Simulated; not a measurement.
Reaction (redistribution): `[OH][Hf]([F])([Cl])[SeH]` + `[Li][N](C)C` → `C[N](C)[Hf]([F])([Cl])[SeH]` + `[Li][OH]`

Isolated molecules relaxed with PBE0-D4/def2-TZVP; ΔE leaves out vibrations. CBS: MP2 limit from def2 TZ/QZ plus the TZ coupled-cluster correction, frozen cores. Functionals use def2-TZVPP. def2 core potentials past Kr. For Hf, Li, Se outer-core shells are correlated without core-valence functions, which leaves a few kJ/mol of doubt a bond. Scalar relativity is left out up to krypton. One conformer a species, not always the lowest.

`[OH][Hf]([F])([Cl])[SeH]`:

```xyz
7

O     1.572   -0.928   -0.379
Hf    0.200    0.281    0.091
F     0.245    1.850   -0.974
Cl    0.359    0.928    2.343
Se   -1.999   -0.987   -0.357
H     2.358   -1.408   -0.623
H    -2.735    0.264   -0.102
```

`[Li][N](C)C`:

```xyz
10

Li   -0.464    1.444   -1.827
N    -0.124    0.388   -0.491
C     0.207   -1.002   -0.595
C    -0.132    0.769    0.890
H     0.225   -1.336   -1.641
H     1.202   -1.244   -0.168
H    -0.511   -1.660   -0.065
H    -0.382    1.831    1.015
H     0.846    0.613    1.389
H    -0.867    0.198    1.494
```

`C[N](C)[Hf]([F])([Cl])[SeH]`:

Z-matrix (Å, degrees):
```
Hf
F 1 1.901
N 1 1.989 2 108.2
Cl 1 2.362 2 113.2 3 122.9
C 1 2.968 2 132.8 3 7.1
C 1 3.094 2 86.9 3 -4.2
Se 1 2.582 2 111.4 3 -110.2
H 5 1.097 1 124.7 2 -93.8
H 5 1.095 1 75.0 2 165.1
H 5 1.097 1 123.8 2 63.8
H 6 1.097 1 123.2 2 -116.6
H 6 1.092 1 80.4 2 -11.3
H 6 1.097 1 123.0 2 94.0
H 7 1.473 1 91.5 2 -68.1
```

`[Li][OH]`:

Z-matrix (Å, degrees):
```
O
Li 1 1.571
H 1 0.948 2 180.0
```

| level | ΔE (kJ/mol) |
| --- | --- |
| PBE | -33.6 |
| HF/def2-TZVPP | -21.5 |
| MP2/def2-QZVPP | -53.0 |
| HF/CBS(def2) | -21.3 |

Q: What does CCSD(T)/CBS give? (Estimate.)

A: the program gave: -46.6 kJ/mol. The listed levels differ from it by 13.0, 25.1, -6.4, 25.3 kJ/mol.

Largest T1 diagnostic among the species: 0.014.

In def2-TZVPP, CCSD(T) changes the Hartree–Fock value by −22.4 kJ/mol (the triples alone add −2.8 kJ/mol) and MP2 changes it by −30.0 kJ/mol. The D4 term adds −10.0 kJ/mol with B3LYP and −6.3 kJ/mol with PBE0; it sums over pairs of atoms, weighted by their polarisabilities, and B3LYP, whose exchange is more repulsive, gets the larger term.

B3LYP here is the variant with VWN-RPA as its local correlation; programs differ in this.

CCSD(T)/CBS has its own doubt, a few kJ/mol and more with outer-core shells, so smaller differences from it don't rank the levels.

Wall-clock times of runs on species here (3 to 14 atoms): PBE0-D4/def2-TZVPP single point (4 runs), 0.51 to 6 s each on 2 threads, plus one NVIDIA H100 GPU for one of the runs; MP2/def2-QZVPP single point (3 runs), 4.6 to 12 s each on 2 threads, plus one NVIDIA H100 GPU for 2 of the runs; CCSD(T)/def2-TZVPP single point (4 runs), 0.75 to 29 s each on 2 threads, plus one NVIDIA H100 GPU for 2 of the runs; PBE0-D4/def2-TZVP vibrational analysis (3 runs), 5.5 s to 2.6 min each on 2 threads, plus one NVIDIA H100 GPU for one of the runs. The processor was AMD EPYC 7R13 (where recorded). Some hosts and some GPUs were shared, so the times are rough. The program was a development build.
